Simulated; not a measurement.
Atom: technetium atom, Tc (charge 0, sextet).

Basis-set convergence of Hartree-Fock and MP2 correlation energies (hartree) with the program. Cores are frozen in MP2, double hybrids, RPA and coupled cluster. Open shells: UHF or UKS. Spin-orbit coupling is left out. Frozen are the shells of the preceding noble gas and the d and f shells that filled before the atom's block. Past Kr the def2 sets carry scalar-relativistic core potentials.

| basis | functions | E(HF) | E(corr, MP2) |
|---|---|---|---|
| def2-SVP | 31 | -80.09132 | -0.08466 |
| def2-TZVPP | 56 | -80.11272 | -0.11956 |
| def2-QZVPP | 88 | -80.11355 | -0.12785 |

### Question
Extrapolate the correlation energy of the two largest sets (X = 3 and 4) as X^-3.

### Answer
E(corr) = (64·(-0.12785) - 27·(-0.11956))/37 = -0.1339 Eh, an estimate of the basis-set limit. The largest set recovers 95.5 % of it.
